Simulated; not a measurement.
Results of a calculation; reference values are marked as such.
Species: the meitnerium ion Mt3+. Configuration: [Hg] 5f14 6p5 6d5 7s2 (not the ground configuration).

Code: a radial shooting solver on a logarithmic mesh with Libxc functionals. Model: scalar-relativistic Kohn-Sham, PBEsol, spin-polarised, spherical densities, finite nucleus; open shells are filled with parallel spins first (spin-orbit coupling, left out, can overturn this in heavy ions); Fermi nuclear charge, rms radius 6.02 fm (estimated from 0.836 A^(1/3) + 0.57 fm).

Energy parts (hartree):
part                        energy
total                  -43575.7696
kinetic                 56352.4549
electron-nucleus      -114816.5491
Hartree                 15525.2162
exchange-correlation     -636.8915

Orbitals (lengths in bohr, moments of r in powers of bohr; <r^-3> diverges for s and p1/2; r(max) is where P^2 peaks; r(90%) holds 90 % of the orbital's charge):
| orbital | occ. | eigenvalue (hartree) | r(max) | <r^-3> | r(90%) | <r^2> |
|---|---|---|---|---|---|---|
| 1s up | 1 | -6558.055 | 0.005672 | - | 0.0196 | 0.0001549 |
| 1s down | 1 | -6558.052 | 0.005672 | - | 0.0196 | 0.0001549 |
| 2s up | 1 | -1318.224 | 0.03619 | - | 0.0685 | 0.002260 |
| 2s down | 1 | -1318.216 | 0.03619 | - | 0.0685 | 0.002260 |
| 2p up | 3 | -1010.224 | 0.03306 | 101800 | 0.0709 | 0.002286 |
| 2p down | 3 | -1010.215 | 0.03306 | 101800 | 0.0709 | 0.002286 |
| 3s up | 1 | -351.4179 | 0.1043 | - | 0.167 | 0.01465 |
| 3s down | 1 | -351.4133 | 0.1043 | - | 0.167 | 0.01465 |
| 3p up | 3 | -268.8875 | 0.1119 | 26460 | 0.182 | 0.01721 |
| 3p down | 3 | -268.8828 | 0.1119 | 26460 | 0.182 | 0.01721 |
| 3d up | 5 | -215.7271 | 0.09254 | 2420 | 0.173 | 0.01464 |
| 3d down | 5 | -215.7204 | 0.09254 | 2420 | 0.173 | 0.01464 |
| 4s up | 1 | -99.59559 | 0.2311 | - | 0.344 | 0.06559 |
| 4s down | 1 | -99.58728 | 0.2311 | - | 0.344 | 0.06558 |
| 4p up | 3 | -72.85431 | 0.2565 | 7584 | 0.387 | 0.08175 |
| 4p down | 3 | -72.84635 | 0.2565 | 7584 | 0.386 | 0.08175 |
| 4d up | 5 | -52.61412 | 0.2591 | 651.3 | 0.408 | 0.08816 |
| 4d down | 5 | -52.60505 | 0.2591 | 651.3 | 0.408 | 0.08815 |
| 4f up | 7 | -33.38150 | 0.2189 | 152.6 | 0.402 | 0.08041 |
| 4f down | 7 | -33.37287 | 0.2189 | 152.6 | 0.402 | 0.08040 |
| 5s up | 1 | -25.99135 | 0.4624 | - | 0.673 | 0.2559 |
| 5s down | 1 | -25.97275 | 0.4624 | - | 0.673 | 0.2560 |
| 5p up | 3 | -17.16063 | 0.5264 | 2118 | 0.780 | 0.3404 |
| 5p down | 3 | -17.14384 | 0.5265 | 2117 | 0.780 | 0.3403 |
| 5d up | 5 | -9.89835 | 0.5807 | 158.4 | 0.902 | 0.4428 |
| 5d down | 5 | -9.87941 | 0.5808 | 158.6 | 0.900 | 0.4415 |
| 5f up | 7 | -3.24182 | 0.6543 | 25.34 | 1.18 | 0.6995 |
| 5f down | 7 | -3.20206 | 0.6533 | 25.71 | 1.16 | 0.6854 |
| 6s up | 1 | -5.52755 | 0.9314 | - | 1.40 | 1.105 |
| 6s down | 1 | -5.44417 | 0.9273 | - | 1.39 | 1.089 |
| 6p up | 3 | -3.24530 | 1.129 | 400.7 | 1.76 | 1.709 |
| 6p down | 2 | -3.11300 | 1.120 | 413.5 | 1.75 | 1.688 |
| 6d up | 5 | -1.47190 | 1.459 | 19.22 | 2.46 | 3.208 |
| 6d down | 0 | -1.32388 | 1.455 | 18.84 | 2.54 | 3.350 |
| 7s up | 1 | -1.37389 | 2.055 | - | 3.15 | 5.529 |
| 7s down | 1 | -1.26900 | 2.094 | - | 3.26 | 5.884 |

The highest occupied level is 7s down at -34.531 eV. The configuration is held as typed, so some empty levels lie below it. The spin density at the nucleus is -42.5 e/bohr^3 (1s -9.9, 2s -9.8, 3s 7.7, 4s 8.2, 5s 4.1, 6s -240.4, 7s 197.6).

Timing: the run behind this needed 0.48 s on one thread (processor not recorded).
